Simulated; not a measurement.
Results of a calculation; reference values are marked as such.
The nobelium ion No3+, configuration [Rn] 5f13. Level of theory: scalar-relativistic Kohn-Sham, RPBE, spin-polarised, spherical densities, finite nucleus; open shells are filled with parallel spins first (spin-orbit coupling, left out, can overturn this in heavy ions); Fermi nuclear charge, rms radius 5.9 fm (estimated from 0.836 A^(1/3) + 0.57 fm) (a radial shooting solver on a logarithmic mesh with Libxc functionals).

Radial electron density D(r) = 4 pi r^2 rho(r):

r (bohr),D(r) (e/bohr),spin D(r)
0.002113,84.12,-0.0000154
0.002441,95.25,-0.0000170
0.002841,107.3,-0.0000186
0.003281,118.7,-0.0000198
0.00379,129.4,-0.0000207
0.004377,138.8,-0.0000212
0.005095,146.7,-0.0000212
0.005884,151.5,-0.0000207
0.006795,153.2,-0.0000201
0.007848,151.8,-0.0000197
0.009063,147.5,-0.0000207
0.01055,141.2,-0.0000245
0.01219,135.4,-0.0000330
0.01407,132.2,-0.0000485
0.01625,133.8,-0.0000738
0.01892,142.5,-0.000114
0.02185,157.5,-0.000166
0.02524,176.3,-0.000230
0.02914,194.3,-0.000292
0.03366,205.5,-0.000309
0.03918,205.3,-0.000149
0.04525,193.8,0.000470
0.05226,177.1,0.00219
0.06036,165.2,0.00627
0.07026,167.0,0.0156
0.08115,182.1,0.0329
0.09371,198.9,0.0629
0.1082,202.2,0.109
0.125,184.6,0.173
0.1455,153.9,0.251
0.168,134.0,0.316
0.1941,135.2,0.344
0.2241,148.6,0.310
0.2609,151.6,0.203
0.3013,130.9,0.0749
0.348,96.38,-0.00322
0.4019,68.03,0.0501
0.4642,56.30,0.271
0.5404,55.68,0.633
0.6241,54.38,0.975
0.7207,47.45,1.19
0.8323,37.57,1.20
0.969,28.18,1.04
1.119,21.45,0.796
1.292,16.05,0.535
1.493,11.23,0.316
1.724,7.034,0.162
2.007,3.674,0.0673
2.318,1.680,0.0242
2.676,0.6473,0.00709
3.091,0.2065,0.00164
3.598,0.04764,0.000243
4.156,0.008979,0.0000216
4.799,0.001264,-9.75e-07

D(r) has 5 maxima, at r = 0.00685, 0.0362, 0.103, 0.247, 0.562 bohr, and minima at 0.0145, 0.0643, 0.179, 0.499 bohr, inside which lie 1.80, 10.72, 30.34, 63.31 electrons.

Time and hardware: the calculation behind this took 0.46 s on one thread (processor not recorded).
